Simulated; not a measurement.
Results of a calculation; reference values are marked as such.
Ds II, 109 electrons, occupied as [Rn] 5f14 6d9 (not the ground configuration).

Level of theory: Dirac Kohn-Sham, PBEsol, spin-unpolarised, spherical densities, point nucleus; open shells fill j = l - 1/2 first (a radial shooting solver on a logarithmic mesh with Libxc functionals).

Energy parts (Ry):
part                        energy
total                  -90367.6570
kinetic                129105.7451
electron-nucleus      -250467.6406
Hartree                 32333.1256
exchange-correlation    -1338.8872

Orbitals (lengths in bohr, moments of r in powers of bohr; r(90%) holds 90 % of the orbital's charge):
\begin{tabular}{lrrrrrr}
orbital & occ. & eigenvalue (Ry) & <r^4> & <r^2> & <r> & r(90%) \\ \hline
1s1/2 & 2 & -13482.55 & 6.856e-08 & 0.0001482 & 0.01008 & 0.0192 \\
2s1/2 & 2 & -2715.652 & 8.348e-06 & 0.002116 & 0.04146 & 0.0670 \\
2p1/2 & 2 & -2628.533 & 4.463e-06 & 0.001385 & 0.03248 & 0.0568 \\
2p3/2 & 4 & -1906.182 & 0.00001275 & 0.002538 & 0.04557 & 0.0743 \\
3s1/2 & 2 & -723.2098 & 0.0003014 & 0.01399 & 0.1098 & 0.164 \\
3p1/2 & 2 & -684.6717 & 0.0002471 & 0.01232 & 0.1020 & 0.156 \\
3p3/2 & 4 & -510.6642 & 0.0005264 & 0.01832 & 0.1253 & 0.188 \\
3d3/2 & 4 & -456.1815 & 0.0003179 & 0.01343 & 0.1069 & 0.167 \\
3d5/2 & 6 & -425.9352 & 0.0003856 & 0.01495 & 0.1133 & 0.175 \\
4s1/2 & 2 & -204.2656 & 0.005702 & 0.06311 & 0.2359 & 0.339 \\
4p1/2 & 2 & -186.2695 & 0.005573 & 0.06167 & 0.2322 & 0.337 \\
4p3/2 & 4 & -137.0691 & 0.01071 & 0.08607 & 0.2751 & 0.397 \\
4d3/2 & 4 & -110.7418 & 0.01021 & 0.08198 & 0.2667 & 0.394 \\
4d5/2 & 6 & -102.6907 & 0.01197 & 0.08895 & 0.2782 & 0.410 \\
4f5/2 & 6 & -68.08544 & 0.009969 & 0.07675 & 0.2578 & 0.393 \\
4f7/2 & 8 & -65.73559 & 0.01073 & 0.07983 & 0.2631 & 0.400 \\
5s1/2 & 2 & -52.04140 & 0.08421 & 0.2462 & 0.4689 & 0.660 \\
5p1/2 & 2 & -44.24705 & 0.09365 & 0.2577 & 0.4786 & 0.679 \\
5p3/2 & 4 & -30.36963 & 0.1801 & 0.3574 & 0.5642 & 0.799 \\
5d3/2 & 4 & -19.49759 & 0.2446 & 0.4079 & 0.5998 & 0.865 \\
5d5/2 & 6 & -17.52579 & 0.2904 & 0.4441 & 0.6260 & 0.903 \\
6s1/2 & 2 & -9.31612 & 1.582 & 1.059 & 0.9744 & 1.37 \\
6p1/2 & 2 & -6.64614 & 2.221 & 1.238 & 1.051 & 1.50 \\
5f5/2 & 6 & -4.85438 & 0.7273 & 0.6499 & 0.7455 & 1.13 \\
5f7/2 & 8 & -4.46099 & 0.8108 & 0.6837 & 0.7643 & 1.16 \\
6p3/2 & 4 & -3.94719 & 5.318 & 1.896 & 1.299 & 1.86 \\
7s1/2 & 0 & -1.16575 & 75.22 & 7.045 & 2.503 & 3.63 \\
6d3/2 & 4 & -1.14340 & 24.26 & 3.722 & 1.789 & 2.72 \\
6d5/2 & 5 & -0.95788 & 34.40 & 4.387 & 1.938 & 2.97 \\
\end{tabular}

The highest occupied level is 6d5/2 at -13.033 eV. The configuration is held as typed, so some empty levels lie below it. The density falls to 0.001 e/bohr^3 at r = 4.07 bohr. Summed over all electrons, <r^2> = 67.94 bohr^2, which gives a Langevin (diamagnetic) susceptibility term of -53.8 x 10^-6 cm^3/mol.

Run time: the calculation behind this needed 0.18 s on one thread (processor not recorded).
